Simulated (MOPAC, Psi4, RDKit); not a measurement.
Relaxed torsion scan: C5H10O, SMILES CO/C=C\CC. Scanned: dihedral C1–C2–C3–C4; all other coordinates were relaxed at GFN2-xTB. Points at φ and −φ are mirror images. Heavy atoms are numbered in the order of the SMILES CC/C=C\OC, hydrogens after them in the order of the atoms that carry them; the mirror image has the same energies with the sign of each dihedral reversed.

AM1, restricted, heats of formation // GFN2-xTB (MOPAC); PBE/def2-TZVP // GFN2-xTB (Psi4); MMFF94 // GFN2-xTB (RDKit); PBE-D3(BJ)/def2-TZVP // GFN2-xTB (Psi4).

Energies relative to the lowest point of each profile, in kcal/mol:

| φ / ° | AM1 | PBE/def2-TZVP | MMFF94 |
|---|---|---|---|
| -150 | 0.0 | 0.3 | 1.0 |
| -105 | 0.6 | 0.1 | 0.2 |
| -90 | 0.9 | 0.4 | 0.8 |
| -75 | 1.2 | 0.8 | 1.6 |
| -60 | 1.6 | 1.4 | 2.5 |
| 0 | 2.5 | 2.7 | 1.5 |
| 15 | 2.5 | 2.6 | 1.8 |
| 30 | 2.4 | 2.4 | 2.5 |
| 45 | 2.0 | 2.1 | 3.0 |
| 105 | 0.6 | 0.1 | 0.2 |
| 135 | 0.1 | 0.0 | 0.3 |
| 180 | 0.1 | 0.7 | 1.9 |

**Question.** Predict the corresponding PBE-D3(BJ)/def2-TZVP column.

**Answer.** -150: 0.3; -105: 0.1; -90: 0.3; -75: 0.6; -60: 1.2; 0: 2.4; 15: 2.3; 30: 2.2; 45: 1.8; 105: 0.1; 135: 0.1; 180: 0.7 (kcal/mol).
